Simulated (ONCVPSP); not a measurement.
Building the ONCV potential for nickel (LDA (Perdew-Wang 92), scalar-relativistic).

ONCVPSP 4.0.1 input, shortened (lines: element, Z, core and valence counts, functional; n l f; lmax; l rc ep ncon nbas qcut; lloc lpopt rc5 dvloc0; l nproj debl; icmod fcfact rcfact), LDA (Perdew-Wang 92), scalar-relativistic:

```
  Ni 28.00    5    1  -001012      upf
    1    0    2.00
    2    0    2.00
    2    1    6.00
    3    0    2.00
    3    1    6.00
    3    2    8.00
    2
    0    1.20    0.26    5    8    6.80
    1    1.35    0.27    5    9    7.20
    2    1.45    0.00    3    7    8.40
    4    5    1.05    3.00
    0    2    2.40
    1    2    3.90
    2    2    0.60
    0    0.00    0.00
```

All-electron outer shells of the reference configuration (LDA (PZ), scalar-relativistic, ld1.x):

```
shell  level (eV)  outermost node (bohr)  outermost maximum (bohr)
   3d      -28.71                      –                      0.63
```

Task: Is a potential produced?

Result: No. ONCVPSP 4.0.1 stopped with "optimize: ERROR ps0norm > uunorm, code will stop": the continuity conditions at rc already need more norm inside rc than the all-electron wave has, so norm conservation cannot be met. It happened in the s channel.

The ONCVPSP run behind this lasted 0.49 s of wall time on one thread (processor not recorded).
